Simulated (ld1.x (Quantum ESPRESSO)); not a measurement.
## bismuth (Bi): PAW pseudisation with LDA (PZ), scalar-relativistic reference atom.

* Element: bismuth
* Generator: ld1.x (Quantum ESPRESSO) 7.5
* Type: PAW
* Functional: LDA (PZ)
* Relativity: scalar-relativistic
* Frozen core: [Xe] 4f14
* Valence charge: 15
* Reference configuration: 5d10 6s2 6p2 (charge +1)
* Partial waves: 6s (bound): rcut 1.50, rcutus 2.05 bohr; 6s channel at 1.7 Ry: rcut 1.50, rcutus 2.05 bohr; 6p (bound): rcut 1.95, rcutus 2.55 bohr; 6p channel at 1.55 Ry: rcut 1.95, rcutus 2.55 bohr; 5d (bound): rcut 1.35, rcutus 1.85 bohr; 5d channel at 0.85 Ry: rcut 1.35, rcutus 1.85 bohr; 5f channel at -0.15 Ry: rcut 1.80, rcutus 2.40 bohr
* Local potential: all-electron potential smoothed inside 2.45 bohr (lloc = -1)
* Core correction: a·sin(br)/r model core inside 1.90 bohr
* Augmentation charge: PSQ, radius 1.45 bohr

(1) Does this generation succeed?

## Answers

(1) No. ld1.x (Quantum ESPRESSO) 7.5 stopped with "new_paw_hamiltonian: negative rho": the spherical valence density built from the smooth waves and the augmentation charge turned negative at some radius.

The calculation behind this lasted 0.28 s of wall time on one thread (processor not recorded).
